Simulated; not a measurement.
C₂H₅FNSi, SMILES `C=C[Si](N)F` radical. Total charge 0; spin multiplicity 2. The geometry is a stationary point of PBE0-D4/def2-TZVP. It is one conformer, not always the lowest.

```xyz
10

C     1.119   -0.977   -0.788
C     0.434    0.104   -1.160
Si   -0.891    0.850   -0.099
N    -0.977    0.091    1.438
F    -0.534    2.387    0.216
H     1.841   -1.457   -1.443
H     0.991   -1.416    0.197
H     0.589    0.510   -2.158
H    -1.482   -0.773    1.547
H    -1.090    0.680    2.250
```

**Question.** What is the dipole moment at B3LYP/def2-TZVPP? (Estimate.)

**Answer.** The program gave: 2.05 D, with components (-0.42, -1.89, 0.68) D in this frame, pointing from negative to positive charge.

**Question.** And with PBE, r2SCAN, ωB97M-V? (Best estimate.)

**Answer.** The program gave: PBE 1.99 D, r2SCAN 2.02 D, ωB97M-V 2.03 D.

**Question.** Give the Mulliken charges with B3LYP, PBE, r2SCAN in def2-TZVPP. (An estimate is asked.)

**Answer.** Computed: 
```csv
atom,B3LYP,PBE,r2SCAN
C1,-0.21,-0.19,-0.14
C2,-0.18,-0.15,-0.19
Si3,0.49,0.39,0.52
N4,-0.37,-0.35,-0.42
F5,-0.33,-0.28,-0.33
H6,0.11,0.10,0.08
H7,0.11,0.09,0.08
H8,0.09,0.08,0.07
H9,0.14,0.15,0.16
H10,0.15,0.16,0.16
```

B3LYP here is the variant with VWN-RPA as its local correlation; programs differ in this.

Wall-clock times of runs on this molecule (10 atoms): PBE0-D4/def2-TZVPP single point, 7 s on 2 threads; wB97M-V/def2-TZVPP single point, 19 s on 2 threads; PBE0-D4/def2-TZVP relaxation, 37 s on one NVIDIA H100 GPU, with 2 threads. The processor was AMD EPYC 7R13. The hosts and some GPUs were shared, and the program was a development build.
